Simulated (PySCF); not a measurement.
PySCF job for C₂H₉FOSi₂, SMILES [SiH2](C[C@@H]([SiH3])O)F, PBE/def2-TZVP. Coordinates come from a B3LYP-D3(BJ)/def2-SVP optimisation. The structure was generated by enumeration; whether it is a known compound was not checked. The values are those of a single conformer.

```python
import numpy as np
from pyscf import gto, scf, dft, lo
from pyscf.data import radii
from pyscf.prop.polarizability import rks as pol

mol = gto.M(
    atom='''
    O    -1.33568375    0.15914808   -2.15491326
    C    -0.57734640   -0.32365990   -1.04281740
    Si   -1.72620460   -1.36233154    0.08194390
    C     0.17906552    0.80509147   -0.33108085
    Si    1.42236204    0.29035951    0.98523803
    F     2.44829962    1.54099531    1.20463421
    H    -1.95158571    0.82803219   -1.82463240
    H     0.16126860   -1.01483718   -1.48533317
    H    -0.97490905   -1.92817395    1.24482558
    H    -2.80019314   -0.45969856    0.59707965
    H    -2.34248972   -2.46953173   -0.69785174
    H    -0.53376960    1.51384624    0.13098569
    H     0.74037872    1.38223276   -1.08894286
    H     0.77949390    0.00858716    2.29502506
    H     2.21606045   -0.88358051    0.52928483
    ''',
    basis='def2-TZVP',
    charge=0,
    spin=0,
    max_memory=1600,
    verbose=4,
)
mf = dft.RKS(mol, xc='pbe').density_fit(auxbasis='def2-universal-jkfit')
mf.grids.level = 3
mf.conv_tol = 1e-10
mf.max_cycle = 100
mf.kernel()
mf.analyze()

# [left out here: the lines that compute and print the populations, bond orders and multipoles]
```

Log of the run:

```
PySCF version 2.14.0

[INPUT] verbose = 4
[INPUT] num. atoms = 15
[INPUT] num. electrons = 66
[INPUT] charge = 0
[INPUT] spin (= nelec alpha-beta = 2S) = 0
[INPUT] symmetry False subgroup None
[INPUT] Mole.unit = angstrom
[INPUT] Symbol           X                Y                Z      unit          X                Y                Z       unit  Magmom
[INPUT]  1 O     -1.335683750000   0.159148080000  -2.154913260000 AA   -2.524076476532   0.300746284450  -4.072195883594 Bohr   0.0
[INPUT]  2 C     -0.577346400000  -0.323659900000  -1.042817400000 AA   -1.091026575004  -0.611628568504  -1.970639283931 Bohr   0.0
[INPUT]  3 Si    -1.726204600000  -1.362331540000   0.081943900000 AA   -3.262053928964  -2.574433501457   0.154851528579 Bohr   0.0
[INPUT]  4 C      0.179065520000   0.805091470000  -0.331080850000 AA    0.338384791153   1.521402383523  -0.625652131588 Bohr   0.0
[INPUT]  5 Si     1.422362040000   0.290359510000   0.985238030000 AA    2.687874705578   0.548699951563   1.861830044206 Bohr   0.0
[INPUT]  6 F      2.448299620000   1.540995310000   1.204634210000 AA    4.626615752677   2.912059095139   2.276428737182 Bohr   0.0
[INPUT]  7 H     -1.951585710000   0.828032190000  -1.824632400000 AA   -3.687962500515   1.564754061424  -3.448055514008 Bohr   0.0
[INPUT]  8 H      0.161268600000  -1.014837180000  -1.485333170000 AA    0.304753486492  -1.917764331226  -2.806872895032 Bohr   0.0
[INPUT]  9 H     -0.974909050000  -1.928173950000   1.244825580000 AA   -1.842311100860  -3.643720686021   2.352379419053 Bohr   0.0
[INPUT] 10 H     -2.800193140000  -0.459698560000   0.597079650000 AA   -5.291598130486  -0.868704378257   1.128317013051 Bohr   0.0
[INPUT] 11 H     -2.342489720000  -2.469531730000  -0.697851740000 AA   -4.426664020409  -4.666738625623  -1.318748664151 Bohr   0.0
[INPUT] 12 H     -0.533769600000   1.513846240000   0.130985690000 AA   -1.008678357619   2.860754788303   0.247527080337 Bohr   0.0
[...]
pop of  0 O 3py           0.00690
pop of  0 O 3pz           0.00339
pop of  0 O 4px           0.00012
pop of  0 O 4py           0.00019
pop of  0 O 4pz           0.00013
pop of  0 O 3dxy          0.00223
pop of  0 O 3dyz          0.00278
pop of  0 O 3dz^2         0.00247
pop of  0 O 3dxz          0.00280
pop of  0 O 3dx2-y2       0.00036
pop of  0 O 4dxy          0.00015
pop of  0 O 4dyz          0.00015
pop of  0 O 4dz^2         0.00016
pop of  0 O 4dxz          0.00012
pop of  0 O 4dx2-y2       0.00003
pop of  0 O 4f-3          0.00019
pop of  0 O 4f-2          0.00028
pop of  0 O 4f-1          0.00004
pop of  0 O 4f+0          0.00003
pop of  0 O 4f+1          0.00009
pop of  0 O 4f+2          0.00001
pop of  0 O 4f+3          0.00024
pop of  1 C 1s            1.99986
pop of  1 C 2s            1.02391
pop of  1 C 3s            0.00224
pop of  1 C 4s            0.00131
pop of  1 C 5s            0.00014
pop of  1 C 2px           1.04000
pop of  1 C 2py           1.04302
pop of  1 C 2pz           0.94521
pop of  1 C 3px           0.00181
pop of  1 C 3py           0.00176
pop of  1 C 3pz           0.00487
pop of  1 C 4px           0.00051
pop of  1 C 4py           0.00082
pop of  1 C 4pz           0.00063
pop of  1 C 3dxy          0.00158
pop of  1 C 3dyz          0.00224
pop of  1 C 3dz^2         0.00206
pop of  1 C 3dxz          0.00214
pop of  1 C 3dx2-y2       0.00190
pop of  1 C 4dxy          0.00022
pop of  1 C 4dyz          0.00023
pop of  1 C 4dz^2         0.00046
pop of  1 C 4dxz          0.00033
pop of  1 C 4dx2-y2       0.00023
pop of  1 C 4f-3          0.00013
pop of  1 C 4f-2          0.00110
pop of  1 C 4f-1          0.00006
pop of  1 C 4f+0          0.00006
pop of  1 C 4f+1          0.00018
pop of  1 C 4f+2          0.00009
pop of  1 C 4f+3          0.00009
pop of  2 Si 1s           1.99998
pop of  2 Si 2s           1.99955
pop of  2 Si 3s           1.10743
pop of  2 Si 4s           0.00342
pop of  2 Si 5s           0.00025
pop of  2 Si 2px          1.99978
pop of  2 Si 2py          1.99978
pop of  2 Si 2pz          1.99978
pop of  2 Si 3px          0.82159
pop of  2 Si 3py          0.82631
pop of  2 Si 3pz          0.79453
pop of  2 Si 4px          0.00673
pop of  2 Si 4py          0.00697
pop of  2 Si 4pz          0.00878
pop of  2 Si 5px          0.00068
pop of  2 Si 5py          0.00066
pop of  2 Si 5pz          0.00074
pop of  2 Si 6px          0.00009
pop of  2 Si 6py          0.00008
pop of  2 Si 6pz          0.00008
pop of  2 Si 3dxy         0.00715
pop of  2 Si 3dyz         0.00559
pop of  2 Si 3dz^2        0.00221
pop of  2 Si 3dxz         0.00664
pop of  2 Si 3dx2-y2      0.00154
pop of  2 Si 4dxy         0.00201
pop of  2 Si 4dyz         0.00194
pop of  2 Si 4dz^2        0.00105
pop of  2 Si 4dxz         0.00161
pop of  2 Si 4dx2-y2      0.00060
pop of  2 Si 4f-3         0.00028
pop of  2 Si 4f-2         0.00115
pop of  2 Si 4f-1         0.00026
pop of  2 Si 4f+0         0.00026
pop of  2 Si 4f+1         0.00036
pop of  2 Si 4f+2         0.00016
pop of  2 Si 4f+3         0.00012
pop of  3 C 1s            1.99985
pop of  3 C 2s            1.07257
pop of  3 C 3s            0.00154
pop of  3 C 4s            0.00227
pop of  3 C 5s            0.00020
pop of  3 C 2px           1.13985
pop of  3 C 2py           1.08835
pop of  3 C 2pz           1.15464
pop of  3 C 3px           0.00171
pop of  3 C 3py           0.00264
pop of  3 C 3pz           0.00193
pop of  3 C 4px           0.00075
pop of  3 C 4py           0.00043
pop of  3 C 4pz           0.00106
pop of  3 C 3dxy          0.00110
pop of  3 C 3dyz          0.00120
pop of  3 C 3dz^2         0.00050
pop of  3 C 3dxz          0.00125
pop of  3 C 3dx2-y2       0.00053
pop of  3 C 4dxy          0.00034
pop of  3 C 4dyz          0.00039
pop of  3 C 4dz^2         0.00035
pop of  3 C 4dxz          0.00040
pop of  3 C 4dx2-y2       0.00022
pop of  3 C 4f-3          0.00008
pop of  3 C 4f-2          0.00124
pop of  3 C 4f-1          0.00007
pop of  3 C 4f+0          0.00011
pop of  3 C 4f+1          0.00031
pop of  3 C 4f+2          0.00015
pop of  3 C 4f+3          0.00017
pop of  4 Si 1s           1.99998
pop of  4 Si 2s           1.99957
pop of  4 Si 3s           1.02721
pop of  4 Si 4s           0.00563
pop of  4 Si 5s           0.00039
pop of  4 Si 2px          1.99979
pop of  4 Si 2py          1.99978
pop of  4 Si 2pz          1.99980
pop of  4 Si 3px          0.62424
pop of  4 Si 3py          0.57062
pop of  4 Si 3pz          0.78590
pop of  4 Si 4px          0.01038
pop of  4 Si 4py          0.01155
pop of  4 Si 4pz          0.01038
pop of  4 Si 5px          0.00135
pop of  4 Si 5py          0.00136
pop of  4 Si 5pz          0.00076
pop of  4 Si 6px          0.00014
pop of  4 Si 6py          0.00014
pop of  4 Si 6pz          0.00011
pop of  4 Si 3dxy         0.00648
pop of  4 Si 3dyz         0.00875
pop of  4 Si 3dz^2        0.00510
pop of  4 Si 3dxz         0.01031
pop of  4 Si 3dx2-y2      0.01256
pop of  4 Si 4dxy         0.00426
pop of  4 Si 4dyz         0.00132
pop of  4 Si 4dz^2        0.00279
pop of  4 Si 4dxz         0.00227
pop of  4 Si 4dx2-y2      0.00120
pop of  4 Si 4f-3         0.00043
pop of  4 Si 4f-2         0.00073
pop of  4 Si 4f-1         0.00021
pop of  4 Si 4f+0         0.00029
pop of  4 Si 4f+1         0.00068
pop of  4 Si 4f+2         0.00024
pop of  4 Si 4f+3         0.00057
pop of  5 F 1s            1.99995
pop of  5 F 2s            1.84838
pop of  5 F 3s            0.00146
pop of  5 F 4s            0.00050
pop of  5 F 5s            0.00004
pop of  5 F 2px           1.86388
pop of  5 F 2py           1.83114
pop of  5 F 2pz           1.92440
pop of  5 F 3px           0.00180
pop of  5 F 3py           0.00136
pop of  5 F 3pz           0.00258
pop of  5 F 4px           0.00037
pop of  5 F 4py           0.00053
pop of  5 F 4pz           0.00011
pop of  5 F 3dxy          0.00300
pop of  5 F 3dyz          0.00109
pop of  5 F 3dz^2         0.00106
pop of  5 F 3dxz          0.00075
pop of  5 F 3dx2-y2       0.00173
pop of  5 F 4dxy          0.00056
pop of  5 F 4dyz          0.00018
pop of  5 F 4dz^2         0.00020
pop of  5 F 4dxz          0.00012
pop of  5 F 4dx2-y2       0.00028
pop of  5 F 4f-3          0.00006
pop of  5 F 4f-2          0.00004
pop of  5 F 4f-1          0.00003
pop of  5 F 4f+0          0.00002
pop of  5 F 4f+1          0.00002
pop of  5 F 4f+2          0.00001
pop of  5 F 4f+3          0.00008
pop of  6 H 1s            0.65197
pop of  6 H 2s            0.00649
pop of  6 H 3s            0.00600
pop of  6 H 2px           0.00138
pop of  6 H 2py           0.00151
pop of  6 H 2pz           0.00113
pop of  7 H 1s            0.86681
pop of  7 H 2s            0.00422
pop of  7 H 3s            0.00276
pop of  7 H 2px           0.00037
pop of  7 H 2py           0.00036
pop of  7 H 2pz           0.00032
pop of  8 H 1s            1.07454
pop of  8 H 2s            0.00320
pop of  8 H 3s            0.00083
pop of  8 H 2px           0.00081
pop of  8 H 2py           0.00053
pop of  8 H 2pz           0.00198
pop of  9 H 1s            1.07583
pop of  9 H 2s            0.00291
pop of  9 H 3s            0.00055
pop of  9 H 2px           0.00164
pop of  9 H 2py           0.00113
pop of  9 H 2pz           0.00039
pop of  10 H 1s           1.05938
pop of  10 H 2s           0.00365
pop of  10 H 3s           0.00039
pop of  10 H 2px          0.00055
pop of  10 H 2py          0.00171
pop of  10 H 2pz          0.00099
pop of  11 H 1s           0.87414
pop of  11 H 2s           0.00361
pop of  11 H 3s           0.00241
pop of  11 H 2px          0.00024
pop of  11 H 2py          0.00032
pop of  11 H 2pz          0.00019
pop of  12 H 1s           0.85449
pop of  12 H 2s           0.00494
pop of  12 H 3s           0.00266
pop of  12 H 2px          0.00018
pop of  12 H 2py          0.00022
pop of  12 H 2pz          0.00035
pop of  13 H 1s           1.09460
pop of  13 H 2s           0.00339
pop of  13 H 3s           0.00096
pop of  13 H 2px          0.00075
pop of  13 H 2py          0.00020
pop of  13 H 2pz          0.00337
pop of  14 H 1s           1.09803
pop of  14 H 2s           0.00342
pop of  14 H 3s           0.00100
pop of  14 H 2px          0.00155
pop of  14 H 2py          0.00228
pop of  14 H 2pz          0.00042
 [note: PySCF takes these on meta-Lowdin orbitals]
 ** Mulliken atomic charges  **
charge of    0O =     -0.51339
charge of    1C =     -0.07920
charge of    2Si =      0.38987
charge of    3C =     -0.47620
charge of    4Si =      0.89274
charge of    5F =     -0.48571
charge of    6H =      0.33151
charge of    7H =      0.12514
charge of    8H =     -0.08188
charge of    9H =     -0.08245
charge of   10H =     -0.06668
charge of   11H =      0.11908
charge of   12H =      0.13716
charge of   13H =     -0.10328
charge of   14H =     -0.10671
Dipole moment(X, Y, Z, Debye): -1.10717,  0.00776,  0.22853
Mulliken charges [-0.383  -0.0503  0.1088 -0.309   0.4177 -0.2956  0.2938  0.1099 -0.0234
 -0.03   -0.012   0.1125  0.1374 -0.035  -0.042 ] spin [0. 0. 0. 0. 0. 0. 0. 0. 0. 0. 0. 0. 0. 0. 0.]
lowdin charges [ 0.0016 -0.5041  0.2506 -0.3995  0.1868 -0.005   0.1699  0.1516 -0.0257
 -0.0306 -0.0263  0.1474  0.1554 -0.0361 -0.036 ] spin [0. 0. 0. 0. 0. 0. 0. 0. 0. 0. 0. 0. 0. 0. 0.]
meta_lowdin charges [-0.5134 -0.0792  0.3899 -0.4762  0.8927 -0.4857  0.3315  0.1251 -0.0819
 -0.0824 -0.0667  0.1191  0.1372 -0.1033 -0.1067] spin [0. 0. 0. 0. 0. 0. 0. 0. 0. 0. 0. 0. 0. 0. 0.]
IAO charges [-0.5356 -0.1554  0.5212 -0.5866  1.0495 -0.5212  0.3503  0.1549 -0.1114
 -0.1099 -0.0928  0.1472  0.1669 -0.1367 -0.1404] spin [0. 0. 0. 0. 0. 0. 0. 0. 0. 0. 0. 0. 0. 0. 0.]
bond order O1-C2: Mayer 0.984, Wiberg (Lowdin) 1.536
bond order O1-Si3: Mayer 0.067, Wiberg (Lowdin) 0.167
bond order C2-Si3: Mayer 1.003, Wiberg (Lowdin) 1.103
bond order O1-C4: Mayer 0.036, Wiberg (Lowdin) 0.128
bond order C2-C4: Mayer 0.981, Wiberg (Lowdin) 1.258
bond order Si3-C4: Mayer 0.005, Wiberg (Lowdin) 0.151
bond order C2-Si5: Mayer 0.044, Wiberg (Lowdin) 0.157
bond order C4-Si5: Mayer 0.975, Wiberg (Lowdin) 1.143
bond order Si5-F6: Mayer 1.109, Wiberg (Lowdin) 1.712
bond order O1-H7: Mayer 0.894, Wiberg (Lowdin) 1.017
bond order C2-H8: Mayer 0.914, Wiberg (Lowdin) 0.816
bond order Si3-H9: Mayer 0.920, Wiberg (Lowdin) 0.934
bond order Si3-H10: Mayer 0.934, Wiberg (Lowdin) 0.947
bond order Si3-H11: Mayer 0.953, Wiberg (Lowdin) 0.952
bond order C4-H12: Mayer 0.924, Wiberg (Lowdin) 0.832
bond order C4-H13: Mayer 0.916, Wiberg (Lowdin) 0.821
bond order Si5-H14: Mayer 0.922, Wiberg (Lowdin) 0.931
bond order Si5-H15: Mayer 0.927, Wiberg (Lowdin) 0.931
dipole / D [-1.1072  0.0078  0.2285] traceless quadrupole (Buckingham) / D A [[ 0.42   -8.0955 -4.1318]
 [-8.0955  3.5614 -3.1403]
 [-4.1318 -3.1403 -3.9814]]
ESP charges [-0.5954  0.2655  0.0391 -0.5737  0.5805 -0.27    0.3949  0.1139 -0.0407
 -0.0291 -0.0185  0.1609  0.1819 -0.0954 -0.1139]
Isotropic polarizability 83.66894734
Polarizability anisotropy 6.87956624522
 [note: in bohr^3; PySCF takes this from the diagonal elements only, so it depends on the axes. The off-diagonal elements here (xy 6.58, xz 5.92, yz -2.61) make the rotation-invariant anisotropy much larger]
```

Self-consistency was reached.
